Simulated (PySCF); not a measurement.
Someone meant to run CCSD/STO-3G (PySCF) on pentafluoroethane (C₂HF₅), singlet, at a GFN2-xTB geometry.

Input for PySCF:
```python
from pyscf import gto, scf, cc

mol = gto.Mole()
mol.atom = '''
F 
C  1 1.340924
F  2 1.340924 1 108.005661
C  2 1.549371 1 109.719764 3 -119.564499
F  4 1.325331 2 112.828018 1 59.254784
F  4 1.334315 5 108.145251 2 -121.969905
F  4 1.334315 5 108.145251 6 -116.060190
H  2 1.101666 1 109.446012 3 119.077605
'''
mol.basis = 'sto-3g'
mol.verbose = 4
mol.charge = 1
mol.build()

mf = scf.RHF(mol)
mf.kernel()

mycc = cc.CCSD(mf)
mycc.kernel()
print('E(CCSD) = %.10f' % mycc.e_tot)
mf.analyze()
```

Output, abridged:

```
Traceback (most recent call last):
  File "input.py", line 17, in <module>
  File "site-packages/pyscf/gto/mole.py", line 2604, in build
  File "site-packages/pyscf/gto/mole.py", line 2392, in nelec
RuntimeError: Electron number 57 and spin 0 are not consistent
Note mol.spin = 2S = Nalpha - Nbeta, not 2S+1
```

### Question
Why isn't this the intended calculation, and what should change?

### Answer
The charge was typed as 1. The program stops before any SCF cycle: `RuntimeError: Electron number 57 and spin 0 are not consistent`. Mend: charge=0.
```diff
 mol.basis = 'sto-3g'
-mol.charge = 1
 mol.build()
```
The mended run converges to -565.79301 Eh.
